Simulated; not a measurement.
Consider the substitution at a C–In bond: `C[O][InH][CH3]` + `[OH][Ti]([SH])([Cl])[Cl]` → `C[O][Ti]([SH])([Cl])[Cl]` + `C[O][InH2]`.

Calculated with an electronic-structure code (gas phase, PBE0-D4/def2-TZVP geometries, no zero-point term in ΔE). CCSD(T)/CBS adds triple-zeta CCSD(T) − MP2 to the extrapolated MP2 energy (def2 sets, frozen cores). Functionals use def2-TZVPP. B3LYP here is the variant with VWN-RPA as its local correlation; programs differ in this. def2 core potentials past Kr. For In, Ti outer-core shells are correlated without core-valence functions, which leaves a few kJ/mol of doubt a bond. Scalar relativity is left out up to krypton. One conformer a species, not always the lowest.

`C[O][InH][CH3]`:

Z-matrix (Å, degrees):
```
C
O 1 1.395
H 1 1.102 2 114.0
H 1 1.098 2 110.6 3 120.7
H 1 1.099 2 110.6 3 -120.7
In 2 1.997 1 123.9 3 -0.1
C 6 2.141 2 112.6 1 0.0
H 6 1.707 2 110.0 1 -180.0
H 7 1.091 6 109.5 2 -58.8
H 7 1.089 6 111.3 2 -179.6
H 7 1.091 6 109.5 2 59.7
```

`[OH][Ti]([SH])([Cl])[Cl]`:

Z-matrix (Å, degrees):
```
Ti
S 1 2.268
Cl 1 2.192 2 109.9
O 1 1.744 2 104.3 3 120.4
Cl 1 2.188 2 109.5 3 -120.1
H 2 1.349 1 90.9 3 58.6
H 4 0.958 1 149.2 2 117.1
```

`C[O][Ti]([SH])([Cl])[Cl]`:

Cartesian coordinates in Å:
```
C 0.380 1.510 -1.260
O 0.110 0.441 -0.405
Ti -0.299 -0.994 0.454
S 0.178 -0.475 2.615
Cl -2.433 -1.464 0.229
Cl 0.922 -2.692 -0.218
H -0.542 1.828 -1.751
H 0.787 2.341 -0.679
H 1.110 1.202 -2.012
H -0.213 -1.698 3.027
```

`C[O][InH2]`:

Cartesian coordinates in Å:
```
C -1.199 -0.470 0.017
O -0.159 -0.033 -0.807
In 1.588 0.626 -0.127
H -2.102 0.129 -0.156
H -0.968 -0.411 1.092
H -1.451 -1.515 -0.206
H 1.666 0.596 1.584
H 2.626 1.078 -1.399
```

CCSD(T)/CBS gives +60.1 kJ/mol.

Q: Another level gave +53.8 kJ/mol. Which?
A. PBE0/def2-TZVPP
B. HF/def2-TZVPP
C. MP2/def2-TZVPP
D. B3LYP/def2-TZVPP

A: A. PBE0 53.8, B3LYP 48.8, HF/def2-TZVPP 40.1, MP2/def2-TZVPP 61.0 kJ/mol.

Largest T1 diagnostic among the species: 0.026, so the coupled-cluster value is less sure than usual.

In def2-TZVPP, CCSD(T) changes the Hartree–Fock value by +14.6 kJ/mol (the triples alone add −0.7 kJ/mol) and MP2 changes it by +21.0 kJ/mol.

CCSD(T)/CBS has its own doubt, a few kJ/mol and more with outer-core shells, so smaller differences from it don't rank the levels.

Wall times of runs on species here (7 to 11 atoms): PBE0-D4/def2-TZVPP single point (4 runs), 1.4 to 4.4 s each on 2 to 4 threads, plus one NVIDIA H100 GPU for one of the runs; PBE0-D4/def2-TZVP relaxation (4 runs), 12 s to 1.7 min each on 2 to 4 threads, plus one NVIDIA H100 GPU for one of the runs; CCSD(T)/def2-TZVPP single point (4 runs), 17 s to 4.1 min each on 2 to 4 threads, plus one NVIDIA H100 GPU for one of the runs; PBE0-D4/def2-TZVP vibrational analysis (3 runs), 48 s to 2.1 min each on 4 threads. They ran on AMD EPYC 7R13 or Arm Neoverse V2. The hosts and some GPUs were shared, and the program was a development build.
